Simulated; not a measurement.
One start relaxed at several levels (unnamed code in def2-SVP; the program runs unrestricted): [hexachlorodisiloxane]+, multiplicity 2.

```xyz
9

Cl     2.2393     0.1176    -1.7725
Si     1.5307     0.3824     0.0651
Cl     2.6240    -0.6535     1.4224
Cl     1.4410     2.3038     0.5931
O      0.0681    -0.2607     0.1259
Si    -1.5413    -0.4197    -0.0601
Cl    -2.0345     0.3078    -1.8356
Cl    -2.4140     0.5732     1.4101
Cl    -1.9132    -2.3508     0.0517
```
Charge +1, spin multiplicity 2.

Bonds are judged by distance (1.2 times the sum of covalent radii, 1.32 for bridging hydrogen, 1.5 where pieces are held stiffly; atoms across a flat four-ring of two O, N, S or halogen bridges, and doubly bridged s-block atoms, are not joined).

The multiplicity alone is fixed; the levels may sit in different spatial states.

```
level                                                  first stationary point  lowering from it (kcal/mol)  final structure  point group  Cl–Si bonds (Å)  O–Si bonds (Å)  lowest mode (cm⁻¹)  rough cost (core-s, shared machine)
------  ---------------------------------------------------------------------  ---------------------------  ---------------  -----------  ---------------  --------------  ------------------  -----------------------------------
PBE     very flat minimum (lowest mode 5i cm⁻¹; its symmetry is not resolved)                          0.0       same bonds           C2   2.049 to 2.050           1.643                  5i                                  900
r2SCAN   very flat minimum (lowest mode 4 cm⁻¹; its symmetry is not resolved)                          0.0       same bonds          D3d            2.037           1.629                   4                                 2000
PBE0     very flat minimum (lowest mode 8 cm⁻¹; its symmetry is not resolved)                          0.0       same bonds           D3              ___             ___                   8                                 2000
```

Question: Estimate the withheld PBE0 entries.

Answer: 
- PBE0, Cl–Si bonds (Å): 2.031
- PBE0, O–Si bonds (Å): 1.627

No other multiplicity that converged ends lower. At the end point <S²> = 0.75.
